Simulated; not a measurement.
## Molecular dynamics of LiH₁₆ClO₈

input.yaml

```yaml
accuracy: low
crystal:
  lattice:
    - [6.573138, 0.0, 0.0]
    - [0.0, 6.573138, 0.0]
    - [0.0, 0.0, 6.573138]
  atoms:
    - { symbol: O, position: [0.93658681, 0.44788426, 0.27884016] }
    - { symbol: H, position: [0.79991865, 0.42024695, 0.33556632] }
    - { symbol: H, position: [0.99445195, 0.31381813, 0.24620175] }
    - { symbol: O, position: [0.74557116, 1.08971105, 0.94356655] }
    - { symbol: H, position: [0.88634515, 1.12758729, 0.97041945] }
    - { symbol: H, position: [0.70552957, 1.01222613, 1.06581507] }
    - { symbol: O, position: [0.56499017, 0.90437683, 0.29398151] }
    - { symbol: H, position: [0.45801827, 1.0079572, 0.2836422] }
    - { symbol: H, position: [0.50102931, 0.78028814, 0.24303029] }
    - { symbol: O, position: [0.31774776, 0.00273015, 0.73198546] }
    - { symbol: H, position: [0.33883378, 0.13103657, 0.65257346] }
    - { symbol: H, position: [0.23788233, -0.08801821, 0.64349426] }
    - { symbol: O, position: [0.26573648, 0.56092026, 1.00784853] }
    - { symbol: H, position: [0.13204354, 0.57710938, 1.0711683] }
    - { symbol: H, position: [0.23858549, 0.57816221, 0.86294658] }
    - { symbol: O, position: [0.19524731, 0.14452378, 0.11838806] }
    - { symbol: H, position: [0.26425404, 0.27430463, 0.08988867] }
    - { symbol: H, position: [0.22314501, 0.06791262, -0.00783774] }
    - { symbol: O, position: [0.15650775, 0.65146951, 0.55540028] }
    - { symbol: H, position: [0.2891433, 0.58113194, 0.54189233] }
    - { symbol: H, position: [0.07061629, 0.58007318, 0.45064046] }
    - { symbol: O, position: [0.76167102, 0.70471999, 0.73856684] }
    - { symbol: H, position: [0.69486491, 0.56428545, 0.73508246] }
    - { symbol: H, position: [0.90244681, 0.67507641, 0.69738593] }
    - { symbol: Li, position: [0.62816427, 0.9666455, 0.69342054] }
    - { symbol: Cl, position: [0.52653697, 0.34469497, 0.51557809] }
basis:
  ecutwfc: 420.0
kpoints:
  mp_grid: { grid: [1, 1, 1] }
hamiltonian:
  xc: pbe
  dispersion: d3bj
scf:
  occupations: { method: fermi_dirac, width: 0.05 }
  lower_state_search: "off"
md:
  timestep: 0.5
  n_steps: 300
  ensemble: nvt_langevin
  temperature: 700.0
  initial_velocities: maxwell_boltzmann
  seed: 773039
  friction: 0.02
```

Launched with:

```bash
$ dft run input.yaml --threads 1 --pin off --max-ram 3072MiB --backend cpu --events-out ev --progress --plain --runs-dir out
```

It starts from a partly relaxed structure (largest force component 1.71 eV/Å).

Output, in part (step lines):

```
md step     0: t =     0.00 fs  T =   673.1 K  F+E_penalty+E_count = -6085.81865085 eV  E_kin = 2.262050 eV  (8 SCF iters)
md step     1: t =     0.50 fs  T =   622.6 K  F+E_penalty+E_count = -6085.71371700 eV  E_kin = 2.092511 eV  (8 SCF iters)
md step     2: t =     1.00 fs  T =   588.3 K  F+E_penalty+E_count = -6085.46636860 eV  E_kin = 1.977291 eV  (8 SCF iters)
md step     3: t =     1.50 fs  T =   504.8 K  F+E_penalty+E_count = -6085.16452781 eV  E_kin = 1.696383 eV  (8 SCF iters)
md step     4: t =     2.00 fs  T =   457.8 K  F+E_penalty+E_count = -6084.90175028 eV  E_kin = 1.538631 eV  (8 SCF iters)
md step     5: t =     2.50 fs  T =   402.5 K  F+E_penalty+E_count = -6084.75246986 eV  E_kin = 1.352627 eV  (6 SCF iters)
md step     6: t =     3.00 fs  T =   413.4 K  F+E_penalty+E_count = -6084.73385714 eV  E_kin = 1.389447 eV  (6 SCF iters)
md step     7: t =     3.50 fs  T =   407.8 K  F+E_penalty+E_count = -6084.82135993 eV  E_kin = 1.370553 eV  (6 SCF iters)
[... lines left out ...]
md step   300: t =   150.00 fs  T =   506.7 K  F+E_penalty+E_count = -6083.75384756 eV  E_kin = 1.703051 eV  (7 SCF iters)
```

The steps, from the saved trajectory:

| time (fs) | T (K) | potential energy less start (eV) |
| --- | --- | --- |
| 0.0 | 673 | 0.000 |
| 5.0 | 545 | 0.603 |
| 10.0 | 640 | 0.416 |
| 15.0 | 501 | 0.881 |
| 20.0 | 564 | 0.900 |
| 25.0 | 535 | 1.412 |
| 30.0 | 692 | 1.443 |
| 35.0 | 615 | 1.498 |
| 40.0 | 713 | 1.237 |
| 45.0 | 619 | 1.582 |
| 50.0 | 607 | 1.735 |
| 55.0 | 619 | 1.906 |
| 60.0 | 653 | 1.821 |
| 65.0 | 721 | 1.697 |
| 70.0 | 614 | 1.663 |
| 75.0 | 528 | 1.665 |
| 80.0 | 618 | 1.635 |
| 85.0 | 637 | 1.552 |
| 90.0 | 498 | 1.611 |
| 95.0 | 553 | 1.472 |
| 100.0 | 511 | 1.674 |
| 105.0 | 627 | 1.535 |
| 110.0 | 677 | 1.712 |
| 115.0 | 701 | 1.711 |
| 120.0 | 785 | 1.702 |
| 125.0 | 758 | 1.799 |
| 130.0 | 799 | 1.854 |
| 135.0 | 667 | 2.079 |
| 140.0 | 593 | 2.097 |
| 145.0 | 484 | 2.098 |
| 150.0 | 507 | 2.065 |

The run went to its last step. The mean temperature of the second half is 13 % below the set value. A run of 0.15 ps of so small a system gives no equilibrium averages. Limits of this set-up: coarse k mesh, low accuracy level.

Mean squared displacements from the first frame to the last, about the centre of mass: O 0.36 Å², H 0.81 Å², Li 0.20 Å², Cl 0.05 Å².

Last frame:

```xyz
26
Lattice="6.5731 0.0000 0.0000 0.0000 6.5731 0.0000 0.0000 0.0000 6.5731" Properties=species:S:1:pos:R:3
O 6.029 3.345 1.763
H 5.242 4.013 1.869
H 5.671 2.488 1.703
O 5.040 7.893 5.798
H 4.557 8.690 6.008
H 4.639 7.150 6.262
O 4.111 5.553 1.092
H 3.331 6.084 1.293
H 3.803 4.660 0.723
O 2.165 0.152 4.697
H 1.675 0.592 4.026
H 1.898 -0.838 4.707
O 1.611 3.737 6.238
H 1.341 3.161 6.953
H 1.053 3.615 5.441
O 1.523 0.637 1.442
H 2.183 1.308 1.524
H 1.457 0.518 0.531
O 0.966 4.493 3.609
H 1.918 4.139 3.640
H 0.579 3.992 2.912
O 4.588 5.006 4.365
H 4.149 4.181 4.593
H 5.441 4.884 4.812
Li 3.845 6.894 4.296
Cl 3.213 2.419 3.313
```

The run took 7.1 min on 1 thread of Arm Neoverse V1 (shared host), peak memory 0.36 GiB.
